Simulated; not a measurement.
The numbers below are computed, except where a source is named.
Task: Lr94+, 9 electrons, occupied as [He] 2s2 2p5. Code: a radial shooting solver on a logarithmic mesh with Libxc functionals. Model: scalar-relativistic Kohn-Sham, LDA (Slater exchange, VWN5 correlation), spin-polarised, spherical densities, finite nucleus; open shells are filled with parallel spins first (spin-orbit coupling, left out, can overturn this in heavy ions); Fermi nuclear charge, rms radius 5.95 fm (estimated from 0.836 A^(1/3) + 0.57 fm). Some entries of the table are withheld. Estimate them.

orbital,occ.,eigenvalue (hartree),<1/r> (bohr^-1),r(max) (bohr)
1s up,1,-6059.995,153.0,0.006495
1s down,1,-6059.071,153.0,0.006494
2s up,1,-1490.457,36.74,0.03983
2s down,1,-1489.086,36.73,0.03983
2p up,3,-1262.262,28.50,0.03516
2p down,2,-1260.755,28.49,0.03518
3s up,0,-612.5411,14.52,(1)
3s down,0,-612.1172,14.51,(2)
3p up,0,-546.6047,12.20,0.1122
3p down,0,-546.1720,12.19,0.1122

Result: 
(1) 3s up r(max) (bohr): 0.1089
(2) 3s down r(max) (bohr): 0.1089

The calculation behind this took 0.12 s of wall time on one thread (processor not recorded).
